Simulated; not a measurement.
Reactions of CH₄ClFGeO (`C[O][GeH]([F])[Cl]`).

Computed with an electronic-structure code on PBE0-D4/def2-TZVP structures; ΔE is electronic, products minus reactants. CCSD(T)/CBS is the MP2 limit (def2-TZVPP, def2-QZVPP) plus CCSD(T) − MP2 in def2-TZVPP, frozen cores. This one scheme is used for every species. def2 core potentials past Kr. For Br, Ga, Ge, I, Sn outer-core shells are correlated without core-valence functions, which leaves a few kJ/mol of doubt a bond. Scalar relativity is left out up to krypton. One conformer a species, not always the lowest.

(1) Order these by ΔE at CCSD(T)/CBS, lowest first. (An estimate is asked.)
A. `C[O][GeH]([F])[Cl]` → `C[O][Ge][F]` + HCl
B. `C[O][GeH]([F])[Cl]` + `[Cl][Ga]([Cl])[I]` → `[F][GeH]([Cl])[I]` + `C[O][Ga]([Cl])[Cl]`
C. `C[O][GeH]([F])[Cl]` + `[NH2][SnH2][OH]` → `C[O][Ge]([OH])([F])[Cl]` + `[NH2][SnH3]`
D. `C[O][GeH]([F])[Cl]` + `C=N` → `C=[N][GeH]([F])[Cl]` + CH₃OH
E. `C[O][GeH]([F])[Cl]` + HBr → `[F][GeH]([Cl])[Br]` + CH₃OH
F. `C[O][GeH]([F])[Cl]` + CH₃NH₂ → `C[NH][GeH]([F])[Cl]` + CH₃OH

Largest T1 diagnostic: 0.015, for `C[O][Ge][F]`.

Results:

(1) E (-0.37 eV), C (-0.16 eV), F (+0.15 eV), D (+0.25 eV), B (+0.37 eV), A (+1.03 eV).

Wall times of runs on species here: PBE0-D4/def2-TZVP vibrational analysis (15 runs), 1.5 s to 2.7 min each. They ran on 2 to 4 threads of various AMD EPYC, Arm Neoverse and Intel Xeon processors (where recorded), plus one NVIDIA H100 GPU for one of the runs. Some shared hosts and GPUs; development build.
